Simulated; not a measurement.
Results of a calculation; reference values are marked as such.
Isoelectronic series with 51 electrons, each ion in its NIST ground configuration. Code: a radial shooting solver on a logarithmic mesh with Libxc functionals. Model: Dirac Kohn-Sham, LDA (Slater exchange, Perdew-Wang correlation), spin-unpolarised, spherical densities, finite nucleus; open shells fill j = l - 1/2 first; Fermi nuclear charge, rms radius of each element as measured or else 0.836 A^(1/3) + 0.57 fm. Total energies (hartree) and orbital eigenvalues (hartree) (* marks an orbital that is empty in some or all of the ions):

ion            configuration  E (hartree)     5p3/2*     5p1/2*     5s1/2*      4d5/2
Sb         [Kr] 4d10 5s2 5p3  -6477.85121   -0.17164   -0.19457   -0.47400   -1.20396
I2+        [Kr] 4d10 5s2 5p3  -7111.89642   -0.88763   -0.93620   -1.32686   -2.55822
Cs4+       [Kr] 4d10 5s2 5p3   -7780.0007   -1.84939   -1.93056   -2.42898   -4.26598
La6+       [Kr] 4d10 5s2 5p3   -8482.4603   -3.01877   -3.14053   -3.74496   -6.27978
Pr8+   [Kr] 4d10 4f1 5s2 5p2   -9219.6346   -4.28432   -4.44953   -5.14653   -8.29833
Pm10+      [Kr] 4d10 4f3 5s2   -9992.6786   -5.60438   -5.81582   -6.59624  -10.24629
Eu12+      [Kr] 4d10 4f3 5s2  -10802.4741   -7.27785   -7.55731   -8.44442  -12.96246
Tb14+          [Kr] 4d10 4f5  -11648.5385   -8.87249   -9.22049  -10.19939  -15.31100
Ho16+          [Kr] 4d10 4f5  -12533.0241  -10.86446  -11.30594  -12.39476  -18.49523
Tm18+          [Kr] 4d10 4f5  -13455.4124  -13.03335  -13.58418  -14.78437  -21.94993
Lu20+          [Kr] 4d10 4f5  -14416.2618  -15.37723  -16.05503  -17.36801  -25.67051
Ta22+          [Kr] 4d10 4f5  -15416.4589  -17.89485  -18.71920  -20.14666  -29.65386
Re24+          [Kr] 4d10 4f5  -16456.6828  -20.58549  -21.57809  -23.12173  -33.89785
Ir26+          [Kr] 4d10 4f5  -17537.7978  -23.44874  -24.63362  -26.29527  -38.40096
Au28+          [Kr] 4d10 4f5  -18660.7401  -26.48446  -27.88821  -29.66980  -43.16210
Tl30+          [Kr] 4d10 4f5  -19826.5069  -29.69269  -31.34467  -33.24826  -48.18047
Bi32+          [Kr] 4d10 4f5  -21036.1803  -33.07362  -35.00627  -37.03396  -53.45551
At34+          [Kr] 4d10 4f5  -22291.0109  -36.62759  -38.87666  -41.03078  -58.98682
Fr36+          [Kr] 4d10 4f5  -23591.8681  -40.35503  -42.95993  -45.24223  -64.77420
Ac38+          [Kr] 4d10 4f5  -24940.9825  -44.25642  -47.26070  -49.67423  -70.81737
Pa40+          [Kr] 4d10 4f5  -26339.2664  -48.33240  -51.78399  -54.33088  -77.11635

Time and hardware: 21 timed runs behind this needed 0.12 to 0.15 s of wall time each (median 0.13 s), on one thread (processor not recorded).
